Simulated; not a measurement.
All-electron atom: Lr66+ in [Kr] 4d1 (the NIST ground configuration). All-electron calculation, scalar-relativistic Kohn-Sham, PBEsol, spin-polarised, spherical densities, finite nucleus; open shells are filled with parallel spins first (spin-orbit coupling, left out, can overturn this in heavy ions); Fermi nuclear charge, rms radius 5.95 fm (estimated from 0.836 A^(1/3) + 0.57 fm). Program: a radial shooting solver on a logarithmic mesh with Libxc functionals.

Normalised radial functions P(r) = r R(r), r in bohr:

r         4d down
0.001598   0.0004
0.002272   0.0011
0.00323    0.0027
0.004593   0.0067
0.006584   0.0169
0.009362   0.0407
0.01331    0.0954
0.01908    0.2164
0.02713    0.4471
0.03858    0.8247
0.05485    1.2768
0.07862    1.4692
0.1118     0.8229
0.159     -0.7751
0.2278    -2.1669
0.324     -1.8458
0.4606    -0.6379
0.655     -0.0720

4d down (empty): eigenvalue -4530.5 eV, 1 radial node at r = 0.136 bohr, <r> = 0.259 bohr, 90 % of the charge inside 0.376 bohr.

Time and hardware: the run behind this needed 0.2 s of wall time on one thread (processor not recorded).
